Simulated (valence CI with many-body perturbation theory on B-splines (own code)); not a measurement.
# Hyperfine factors and g values of Fm92+

Computed by configuration interaction combined with many-body perturbation theory (CI+MBPT): six valence electrons over a frozen Dirac-Fock core [He], radial functions for each j: 9 s, 9 p, 8 d, 6 f, 3 g, 1 h, with the one-electron correlation potential Σ1, the two-electron term Σ2, the three-electron term Σ3, Breit, model QED; selected CI, second order for the rest, scaled by the run's own slope (own B-spline code, finite nucleus).

The last digits are not significant, and no measured levels were compared; by estimate large intervals hold to a few tenths of a per cent, small ones and those within an open d or f shell to about a per cent. Among the levels kept, up to 2400 cm⁻¹ of a level comes from second order outside the variational space, and about a tenth of that is noise between levels of different J, which matters for small intervals.

A/g_I is the dipole constant over the nuclear g factor μ/I (μ in nuclear magnetons, uniformly magnetised nucleus), B/Q the quadrupole constant per barn. Both hold the static response of the core; the bare values leave it out. Large factors of s and p1/2 electrons are usually good to 5 to 10 %; those of open d and f shells near neutrality can be off by tens of per cent, and small factors of p3/2, d and f electrons come from cancelling terms and can be off by a factor of two or in sign, in half-filled shells by more. B is blank for J = 1/2, where it vanishes, and for nearly pure S terms. Energies count from the lowest level. Levels with J = 0 are left out.

Levels are named by their leading jj configuration (3d3/2^4 stands for four electrons in 3d with j = 3/2), which in mixed levels can hold well under half, so a name can repeat and another be missing. Letters in brackets count levels of one name in rising energy.

```csv
Level,E (× 10³ cm⁻¹),g,A/g_I (MHz),A/g_I bare,B/Q (MHz/b),B/Q bare
(2s^2 2p1/2^2 2p3/2^2) J=2,0.00,1.269,2230000,2280000,110000,110000
(2s^2 2p1/2 2p3/2^3) J=1,48499,1.443,-7680000,-7610000,-2370000,-2370000
(2s^2 2p1/2 2p3/2^3) J=2,48617,1.088,1.22e+07,1.22e+07,-4850000,-4860000
(2s 2p1/2^2 2p3/2^3) J=2,53871,1.426,3.03e+07,3.01e+07,-4720000,-4720000
(2s 2p1/2^2 2p3/2^3) J=1,54953,1.114,-2.59e+07,-2.56e+07,-2180000,-2180000
(2s 2p1/2 2p3/2^4) J=1,102970,1.226,7.86e+07,7.80e+07,-177000,-178000
(2s^2 2p1/2^2 2p3/2 3s) J=2,125060,1.444,9890000,9870000,4710000,4720000
(2s^2 2p1/2^2 2p3/2 3s) J=1,125170,1.097,-5400000,-5290000,2370000,2380000
(2s^2 2p1/2^2 2p3/2 3p1/2) J=2,126690,1.111,4850000,4880000,4680000,4680000
(2s^2 2p1/2^2 2p3/2 3p1/2) J=1,126700,1.430,-367000,-307000,2350000,2350000
(2s^2 2p1/2^2 2p3/2 3p3/2) J=3,140690,1.288,1470000,1500000,6220000,6230000
(2s^2 2p1/2^2 2p3/2 3p3/2) J=1,140710,1.292,1460000,1490000,-2480000,-2480000
(2s^2 2p1/2^2 2p3/2 3p3/2) J=2,141070,1.286,1470000,1500000,50000,50100
(2s^2 2p1/2^2 2p3/2 3d3/2) J=2,142110,1.013,1320000,1340000,1260,1280
(2s^2 2p1/2^2 2p3/2 3d3/2) J=3,142190,1.027,1320000,1340000,4970000,4970000
(2s^2 2p1/2^2 2p3/2 3d3/2) J=1,142250,1.029,1310000,1330000,-1990000,-1990000
(2s^2 2p1/2^2 2p3/2 3d5/2) J=4,145150,1.210,923000,938000,4970000,4980000
(2s^2 2p1/2^2 2p3/2 3d5/2) J=2,145290,1.190,304000,308000,-3280000,-3290000
(2s^2 2p1/2^2 2p3/2 3d5/2) J=3,145450,1.195,751000,763000,-980000,-981000
(2s^2 2p1/2^2 2p3/2 3d5/2) J=1,145630,1.094,-1460000,-1500000,546000,547000
(2s^2 2p1/2 2p3/2^2 3s) J=2 [a],173480,1.551,3130000,3130000,159000,159000
(2s^2 2p1/2 2p3/2^2 3s) J=1 [a],173630,1.268,-1.54e+07,-1.52e+07,41500,41500
(2s^2 2p1/2 2p3/2^2 3s) J=3,173640,1.265,1.40e+07,1.40e+07,-9940,-9960
(2s^2 2p1/2 2p3/2^2 3s) J=2 [b],173770,0.981,7290000,7350000,-43500,-43500
(2s^2 2p1/2 2p3/2^2 3s) J=1 [b],174430,1.262,3.76e+07,3.74e+07,-22400,-22500
(2s^2 2p1/2 2p3/2^2 3p1/2) J=1 [a],175040,1.604,-1.03e+07,-1.02e+07,62000,62100
(2s^2 2p1/2 2p3/2^2 3p1/2) J=2 [a],175090,1.158,5220000,5240000,8320,8320
(2s^2 2p1/2 2p3/2^2 3p1/2) J=3,175180,1.043,1.07e+07,1.07e+07,-34300,-34300
(2s^2 2p1/2 2p3/2^2 3p1/2) J=2 [b],175840,1.264,3540000,3580000,97600,97700
(2s^2 2p1/2 2p3/2^2 3p1/2) J=1 [b],175920,0.593,2.75e+07,2.74e+07,-5000,-5010
(2s 2p1/2^2 2p3/2^2 3s) J=3,178150,1.492,2.61e+07,2.59e+07,289000,289000
(2s 2p1/2^2 2p3/2^2 3s) J=2 [a],178550,1.324,2.58e+07,2.56e+07,147000,148000
```

The calculation behind this took 4.7 min of wall time on one thread of Intel Xeon at 2.3 GHz. The host was shared, so the time is rough.
